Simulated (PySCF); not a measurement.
## Distorted geometries of Bi(CH3)I2

Bi(CH3)I2 (singlet). PySCF 2.14.0, RKS B3LYP, Bi def2-SVP with ECP60, C def2-SVP, H def2-SVP, I def2-SVP with ECP28; non-relativistic Hamiltonian with scalar-relativistic core potentials where named; density fitting; no spin-orbit coupling. Relaxed geometry:

```xyz
7

Bi    0.6538    0.0000    0.8789
C     2.6631    0.0000   -0.2343
H     2.4606    0.0000   -1.3126
H     3.2169    0.9054    0.0530
H     3.2169   -0.9054    0.0530
I    -0.3847    2.2480   -0.5638
I    -0.3847   -2.2480   -0.5638
```

Problem. Order these distorted geometries by energy above the relaxed one, lowest first.
A.
```xyz
7

Bi    0.5658   -0.0885    0.9949
C     2.7277    0.2894   -0.3971
H     2.5321    0.0434   -1.4498
H     3.2533    0.9570   -0.0038
H     3.2092   -1.0503    0.2976
I    -0.3703    2.0689   -0.5542
I    -0.4759   -2.2199   -0.5770
```
B.
```xyz
7

Bi    0.7625    0.2708    0.8652
C     2.7062   -0.1113    0.0209
H     2.3107    0.0455   -1.1722
H     3.4453    0.7586   -0.1057
H     3.2023   -0.7303    0.0297
I    -0.2207    2.1215   -0.5715
I    -0.7646   -2.3549   -0.7558
```
C.
```xyz
7

Bi    0.6617   -0.0132    0.9204
C     2.6846   -0.0397   -0.2785
H     2.4243   -0.0035   -1.2655
H     3.1974    0.9324    0.0258
H     3.2047   -0.8499    0.0386
I    -0.3603    2.2487   -0.5588
I    -0.3707   -2.2750   -0.5714
```

Solution. C (0.32 eV), A (3.05 eV), B (5.27 eV).

Problem. Which forces (eV/Å) act in the one that lies 3.05 eV up?

Solution. 
```
Bi    1.54   0.56  -1.23
C    -5.43 -11.52  -0.05
H     0.22   0.39   0.30
H     4.96   6.55   3.25
H    -0.79   3.63  -2.22
I    -0.53   0.52  -0.06
I     0.03  -0.14   0.00
```
Forces carry noise of the integration grid, about 0.01 to 0.03 eV/Å.

Run times: 4 timed runs behind this (inputs of 7 atoms) needed 6.2 to 48 s of wall time each, on 2 threads of Arm Neoverse V1. The hosts were shared, so the times are rough.
